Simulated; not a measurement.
A structure relaxed at r2SCAN-D4/def2-SVP, charge 0, singlet:

Cartesian coordinates in Å:
```
Ti 0.007 -0.083 -0.093
C -0.478 -1.360 1.885
C -1.087 -0.097 2.057
C -0.057 0.881 2.130
C 1.184 0.220 2.001
C 0.931 -1.163 1.827
H -0.995 -2.316 1.803
H -2.157 0.097 2.124
H -0.206 1.957 2.224
H 2.166 0.693 1.970
H 1.688 -1.937 1.707
C 0.161 -0.602 -2.441
C -1.100 -1.081 -2.009
C -0.880 -2.132 -1.083
C 0.522 -2.298 -0.941
C 1.165 -1.347 -1.775
H 0.331 0.248 -3.100
H -2.071 -0.714 -2.336
H -1.654 -2.704 -0.571
H 1.018 -3.032 -0.306
H 2.240 -1.187 -1.857
C -1.772 1.113 -0.415
H -1.723 1.503 -1.445
H -1.749 1.970 0.278
H -2.733 0.589 -0.284
O 1.055 1.314 -0.613
C 1.462 2.586 -0.256
H 0.654 3.322 -0.445
H 2.343 2.896 -0.851
H 1.736 2.665 0.817
```

(1) Give its formula, name or SMILES.

(2) Summarise the bond lengths by kind (pairs closer than 1.2 times the sum of covalent radii, bridged metal pairs left out).

Results:

(1) TiCp2Me(OMe) (C₁₂H₁₆OTi).

(2) 11 × C–Ti 2.17 to 2.44 Å; 10 × C–C 1.41 to 1.42 Å; 1 × O–Ti 1.82 Å; 1 × C–O 1.38 Å; 16 × C–H 1.09 to 1.11 Å. The metal has 12 neighbours: C 2.40 Å, C 2.41 Å, C 2.42 Å, C 2.42 Å, C 2.39 Å, C 2.41 Å, C 2.43 Å, C 2.44 Å, C 2.43 Å, C 2.40 Å, C 2.17 Å, O 1.82 Å.

The restricted singlet is unstable towards broken spin symmetry in Hartree–Fock (as tested in another run); at r2SCAN-D4/def2-SVP this wasn't settled. The relaxation made no stability test and no search for a lower SCF solution.

Timing: the r2SCAN-D4/def2-SVP relaxation behind this (30 atoms in its input) took 3 min of wall time on one NVIDIA H100 GPU, with 2 threads of AMD EPYC 7R13. The command was `dft run in.yaml --threads 2 --pin off --events-out ev --progress --plain --max-ram 32768MiB --backend cuda --devices 0, --max-vram 18GiB`. The host and GPU were shared with other jobs. The program was a development build.
